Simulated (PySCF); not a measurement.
Species: CH5BrSi.
Structure used (GFN2-xTB), in Å, numbered top down from 1:
```
atom  x, y, z in Å
C1    -1.0242    0.0729   -0.0528
Si2    0.8300   -0.2785    0.0044
Br3    1.8689    1.6582    0.3497
H4    -1.3725    0.5132    0.8790
H5    -1.2717    0.7660   -0.8540
H6    -1.5871   -0.8411   -0.2193
H7     1.3536   -0.7653   -1.2644
H8     1.2120   -1.1160    1.1330
```

The closed-shell ground state was solved at several levels (PySCF, density fitting, gas phase). The calculation is non-relativistic and has no spin–orbit coupling, an omission that weighs most on bromine.

```tsv
level	basis functions	total energy (Eh)	HOMO (eV)	LUMO (eV)	gap (eV)	dipole (D)
PBE0/pcSseg-1	107	-2904.0502	-8.17	0.19	8.36	2.20
wB97X-D/def2-SVPD	125	-2904.4308	-10.06	1.59	11.65	2.19
```

(1) What might PBE0/def2-SVPD (125 basis functions) give for the same quantities?

(2) Over all these levels, which gives the widest orbital gap and which the narrowest?

(3) How far do the dipole and the HOMO energy spread over the levels?

## Answers

(1) Total energy -2903.9147 Eh, HOMO -8.20 eV, LUMO -0.09 eV, gap 8.11 eV, dipole 2.14 D.

(2) wB97X-D/def2-SVPD (range-separated hybrid) has the widest, 11.65 eV, and PBE0/def2-SVPD (global hybrid, 25 % exact exchange) the narrowest, 8.11 eV. The two share the basis. From the narrowest to the widest the HOMO moves by -1.86 eV and the LUMO by +1.68 eV.

(3) The dipole runs from 2.14 to 2.20 D (mean 2.18 D) and the HOMO from -10.06 to -8.17 eV.

Note: wB97X-D ran without an empirical dispersion term, which enters the total energy and its gradient alone.

Wall-clock times with 8 atoms in the input: PBE0/pcSseg-1 NMR shielding, 9.6 s on one thread of Arm Neoverse V1; TDDFT PBE0/def2-SVPD, 10 s on one thread of Arm Neoverse V1; TDDFT wB97X-D/def2-SVPD, 12 s on one thread (processor not recorded). Each time covers all that its run computed. Some hosts were shared, so the times are rough.
